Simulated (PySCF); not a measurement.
**Two-component Hartree-Fock for Lr⁸⁶⁺ (lawrencium, charge +86)**

Start: [Ne] 3s2 3p5; 3p1/2 filled at m_j = -1/2, +1/2; 3p3/2 filled at m_j = -1/2, +1/2, +3/2. Calculated with PySCF 2.14 in an even-tempered Gaussian basis (17 s from 38 bohr⁻², ratio 2.4; 15 p from 50 bohr⁻², ratio 2.4; 4 d from 170 bohr⁻², ratio 2.6; 4 f from 250 bohr⁻², ratio 2.6): generalised Hartree-Fock with the X2C-1e Hamiltonian and a Gaussian nucleus; one run each with spin-orbit coupling (SO) switched off, then screened by Boettger's factors.

```csv
spinor shell,electrons,"ε, spin-free (eV)","ε, screened SO (eV)",weight of nominal j (screened SO),"rms radius, screened SO (bohr)"
1s1/2,2,-162482.0,-162312.3,1.000,0.0127
2s1/2,2,-38468.6,-38413.4,1.000,0.0512
2p1/2,2,-32267.9,-37512.3,1.000,0.0423
3s1/2,2,-15148.7,-15131.3,1.000,0.126
3p1/2,2,-13380.7,-14777.9,1.000,0.118
3p3/2,3,-13380.7,-12910.0,1.000,0.136
```

Q: Where does 2p3/2 lie, and what is the 2p spin-orbit splitting (screened SO)?

A: At -30578.7 eV, 6933.6 eV above 2p1/2.

```csv
quantity,spin-free,screened SO
E (hartree),-27377.19725,-27576.87552
M_J,3/2,3/2
⟨J²⟩,3.750,3.750
⟨L²⟩,2.000,2.225
⟨S²⟩,0.750,0.976
```

Each row is a mean over spinors that exchange with the open shell spreads, by up to 42.496 eV (3s1/2).

Breit and QED terms are absent; they matter most for the inner s and p1/2 levels.

Densities and radii are taken from the X2C orbitals without a picture-change correction, which distorts them close to the nucleus.

Without spin-orbit coupling the j labels of p, d and f shells carry no meaning; the spin-free column gives the mean over the occupied spinors of each nl shell.
